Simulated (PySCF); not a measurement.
C4H11NSi.
Bonds: N1–Si2, Si2–C3, C3–C4, C4–C5, C5–C6, C3–C6. Hydrogens: H7, H8 on N1; H9, H10 on Si2; H11 on C3; H12, H13 on C4; H14, H15 on C5; H16, H17 on C6.

NICS is the negative of the GIAO shielding at a point without a nucleus: at the ring centre (0) and 1 Å above and below it (1); zz is the component along the ring normal. Level: GIAO PBE0/pcSseg-1 (PySCF, non-relativistic, gas phase) on the GFN2-xTB geometry, one conformer.

Ring bond lengths (Å), with Mayer bond orders in brackets: C3–C4 1.540 (1.01), C4–C5 1.533 (1.04), C5–C6 1.533 (1.04), C6–C3 1.539 (1.01).

Q: What do the NICS probes read (ppm)?

A: 
```csv
ring,type,NICS(0),"NICS(1), two faces","NICS(1)zz, two faces",rms pucker (Å),"centre to ring atoms, mean (Å)"
C3–C4–C5–C6,4-membered carbocycle; formal bonds all single,1.2,0.8 / -0.1,4.6 / 4.5,0.09,1.08
```

Q: What do they say, and how far can they be read as aromaticity?

A: 
- C3–C4–C5–C6: mean NICS(1)zz 4.5 ppm, deshielded. C3, C4, C5, C6 have four or more neighbours; no verdict on aromaticity is drawn.

Q: At the second NICS(1) probe listed for ring C3–C4–C5–C6, 1 Å off the ring, how large is the induced field along the normal in 7.05 T applied along it?

A: NICSzz × B0 = 4.5 ppm × 7.05 T = 32 μT, along the applied field.

Q: List the ring angles and the Hirshfeld charges of the ring atoms.

A: 
- C3–C4–C5–C6: C3 89.1° (-0.116 e), C4 89.2° (-0.072 e), C5 89.5° (-0.072 e), C6 89.3° (-0.071 e); sum 357.1° against 360° for a flat convex ring.

Q: How shielded are the nuclei of the rings and their hydrogens (means over atoms taken as equivalent)?

A: 
| atoms | environment | σ isotropic (ppm) |
| --- | --- | --- |
| C3 | sp3 carbon bound to silicon | 169.3 |
| C4 (×2) | four-membered-ring carbon | 164.5 |
| C5 | four-membered-ring carbon | 165.9 |
| H11 | methine hydrogen | 29.88 |
| H12 (×2) | methylene hydrogen | 29.30 |
| H13 (×2) | methylene hydrogen | 29.76 |
| H14 | methylene hydrogen | 29.45 |
| H15 | methylene hydrogen | 29.66 |

The run took about 50 s of CPU time (one thread, shared machine). This is the whole shielding run at PBE0/pcSseg-1, SCF included.

The values belong to the conformer `[NH2:1][SiH2:2][CH:3]1[CH2:4][CH2:5][CH2:6]1`: N1–Si2–C3–C4 -62°, H–N1–Si2–C3 -43°, H–N1–Si2–C3 179°.
